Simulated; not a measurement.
Gas-phase electronic energies from the program, PBE0-D4/def2-TZVP geometries. CCSD(T)/CBS is the MP2 limit (def2-TZVPP, def2-QZVPP) plus CCSD(T) − MP2 in def2-TZVPP, frozen cores. DFT in def2-TZVPP. B3LYP here is the variant with VWN-RPA as its local correlation; programs differ in this. def2 core potentials past Kr. For Sb outer-core shells are correlated without core-valence functions, which leaves a few kJ/mol of doubt a bond. One conformer a species, not always the lowest.

Consider the formal exchange of groups at the Si–Sb bond: `[SiH3][Sb]([SiH3])[Cl]` + `CB[SiH2][AlH2]` → `[AlH2][SiH2]BC[SiH3]` + `[SiH3][SbH][Cl]`.

```json
{"level": "PBE-D4", "ΔE (kJ/mol)": "31.3", "difference from CCSD(T)/CBS": "4.0"}
{"level": "r2SCAN-D4", "ΔE (kJ/mol)": "26.4", "difference from CCSD(T)/CBS": "-0.9"}
{"level": "PBE0-D4", "ΔE (kJ/mol)": "30.1", "difference from CCSD(T)/CBS": "2.8"}
{"level": "B3LYP-D4", "ΔE (kJ/mol)": "27.7", "difference from CCSD(T)/CBS": "0.4"}
{"level": "ωB97X-V", "ΔE (kJ/mol)": "23.6", "difference from CCSD(T)/CBS": "-3.7"}
{"level": "ωB97M-V", "ΔE (kJ/mol)": "22.4", "difference from CCSD(T)/CBS": "-4.9"}
{"level": "B2PLYP", "ΔE (kJ/mol)": "24.8", "difference from CCSD(T)/CBS": "-2.5"}
{"level": "PBE", "ΔE (kJ/mol)": "30.2", "difference from CCSD(T)/CBS": "2.9"}
{"level": "r2SCAN", "ΔE (kJ/mol)": "26.3", "difference from CCSD(T)/CBS": "-1.0"}
{"level": "PBE0", "ΔE (kJ/mol)": "28.9", "difference from CCSD(T)/CBS": "1.6"}
{"level": "B3LYP", "ΔE (kJ/mol)": "25.7", "difference from CCSD(T)/CBS": "-1.6"}
{"level": "HF/def2-TZVPP", "ΔE (kJ/mol)": "22.6", "difference from CCSD(T)/CBS": "-4.7"}
{"level": "MP2/def2-TZVPP", "ΔE (kJ/mol)": "24.3", "difference from CCSD(T)/CBS": "-3.0"}
{"level": "SCS-MP2/def2-TZVPP", "ΔE (kJ/mol)": "21.8", "difference from CCSD(T)/CBS": "-5.5"}
{"level": "CCSD/def2-TZVPP", "ΔE (kJ/mol)": "21.0", "difference from CCSD(T)/CBS": "-6.3"}
{"level": "CCSD(T)/def2-TZVPP", "ΔE (kJ/mol)": "21.3", "difference from CCSD(T)/CBS": "-6.0"}
{"level": "HF/def2-QZVPP", "ΔE (kJ/mol)": "21.9", "difference from CCSD(T)/CBS": "-5.4"}
{"level": "MP2/def2-QZVPP", "ΔE (kJ/mol)": "27.5", "difference from CCSD(T)/CBS": "0.2"}
{"level": "SCS-MP2/def2-QZVPP", "ΔE (kJ/mol)": "24.7", "difference from CCSD(T)/CBS": "-2.6"}
{"level": "HF/CBS(def2)", "ΔE (kJ/mol)": "21.8", "difference from CCSD(T)/CBS": "-5.5"}
{"level": "MP2/CBS(def2)", "ΔE (kJ/mol)": "30.3", "difference from CCSD(T)/CBS": "3.0"}
{"level": "CCSD/CBS(def2)", "ΔE (kJ/mol)": "27.0", "difference from CCSD(T)/CBS": "-0.3"}
{"level": "CCSD(T)/CBS", "ΔE (kJ/mol)": "27.3", "difference from CCSD(T)/CBS": "0"}
```

Largest T1 diagnostic among the species: 0.014.

CCSD(T)/CBS has its own doubt, a few kJ/mol and more with outer-core shells, so smaller differences from it don't rank the levels.

Wall-clock times of runs on species here (7 to 15 atoms): PBE-D4/def2-TZVPP single point (4 runs), 0.85 to 4.3 s each; r2SCAN-D4/def2-TZVPP single point (4 runs), 1.4 to 8.5 s each; wB97X-V/def2-TZVPP single point (4 runs), 2.4 to 15 s each; wB97M-V/def2-TZVPP single point (4 runs), 3.3 to 21 s each; PBE0-D4/def2-TZVP relaxation (4 runs), 8 s to 1.7 min each; CCSD(T)/def2-TZVPP single point (4 runs), 17 s to 17 min each. They ran on 2 to 4 threads of various AMD EPYC and Arm Neoverse processors. The hosts were shared, so the times are rough. The program was a development build.
